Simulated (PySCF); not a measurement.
All values below come from PBE-D3(BJ)/def2-TZVP // B3LYP-D3(BJ)/def2-SVP run with PySCF. Gas-phase values, no solvent. One relaxed conformer stands for a flexible species; it need not be the lowest. 

Reference species: [In(CH3)3(NH3)] (neutral, multiplicity 1).

```json
{
  "HOMO": "-5.27 eV",
  "LUMO": "-0.95 eV",
  "HOMO–LUMO gap": "4.32 eV"
}
```

Changed species: [In(CH3)3(O(CH3)2)] (adduct with O(CH3)2; the reference has adduct with NH3).

Task: Predict the effect on the HOMO, LUMO and HOMO–LUMO gap.

Result: the HOMO falls by 0.11 eV, to -5.38 eV; the LUMO goes up by 0.53 eV, to -0.42 eV; the HOMO–LUMO gap goes up by 0.64 eV, to 4.96 eV.
